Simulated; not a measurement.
```yaml
crystal:
  periodic: [false, false, false]
  atoms:
    - {symbol: Si, position_ang: [0.460767, -0.594789, -3.645440]}
    - {symbol: Si, position_ang: [-0.466892, 0.588501, 3.645673]}
    - {symbol: C, position_ang: [0.242075, -0.307575, -1.896355]}
    - {symbol: C, position_ang: [-0.239905, 0.309828, 1.896265]}
    - {symbol: C, position_ang: [0.084584, -0.103992, -0.650660]}
    - {symbol: C, position_ang: [-0.080639, 0.108026, 0.650507]}
basis:
  gaussian: {orbitals: cc-pVDZ}
total_charge: 2
hamiltonian: {xc: {name: BLYP}, dispersion: d4}
output: {forces: true}
```

```sh
$ dft run in.yaml --threads 4 --pin off --events-out ev --progress --plain --max-ram 8704MiB
```

Shortened log:

```
Functional definition: BLYP
  name "BLYP"
  cite "Becke, Phys. Rev. A 38, 3098 (1988) doi:10.1103/PhysRevA.38.3098"
  cite "Lee, Yang & Parr, Phys. Rev. B 37, 785 (1988) doi:10.1103/PhysRevB.37.785"
  parameter beta = 0.0042
  parameter a = 0.04918
  parameter b = 0.132
  parameter c = 0.2533
  parameter d = 0.349
  exchange = b88_x(beta = beta)
  correlation = lyp_c(a = a, b = b, c = c, d = d)
1196 factors; their error is unknown
mean field evaluation 1: about -19748.0242 eV, gradient 1.6e2 eV
mean field evaluation 2: about -18771.7276 eV, gradient 2.8e2 eV
mean field evaluation 4: about -19850.9858 eV, gradient 1.0e2 eV
mean field evaluation 8: about -19877.8110 eV, gradient 1.7e0 eV
mean field evaluation 16: about -19877.7930 eV, gradient 9.6e-4 eV
mean field -19877.79296485 eV, -730.4954178063 hartree, gradient 3.5e-5 eV, S^2 0.000000; 0 other end points of the search recorded, 0 dependent functions left out
the calculation of the forces begins
reference -19877.79333298 eV, -730.4954313349 hartree; 25, 25 occupied and 67, 67 virtual orbitals, 1196 factors
Total energy: -19878.14392821 eV, -730.5083154718 hartree
Atom 0 at     0.460767    -0.594789    -3.645440 Å, force     0.192864    -0.251699    -1.536152 eV/Å
Atom 1 at    -0.466892     0.588501     3.645673 Å, force    -0.198325     0.246100     1.536406 eV/Å
Atom 2 at     0.242075    -0.307575    -1.896355 Å, force    -0.298646     0.389563     2.376299 eV/Å
Atom 3 at    -0.239905     0.309828     1.896265 Å, force     0.306654    -0.381432    -2.376543 eV/Å
Atom 4 at     0.084584    -0.103992    -0.650660 Å, force     0.247064    -0.316889    -1.946686 eV/Å
Atom 5 at    -0.080639     0.108026     0.650507 Å, force    -0.249611     0.314357     1.946676 eV/Å
Dipole moment:    -0.002028    -0.002087     0.000076 e Å
```

It took 0.7 s on 4 threads of Arm Neoverse V2 on a shared host.

The dipole of an ion depends on the origin.
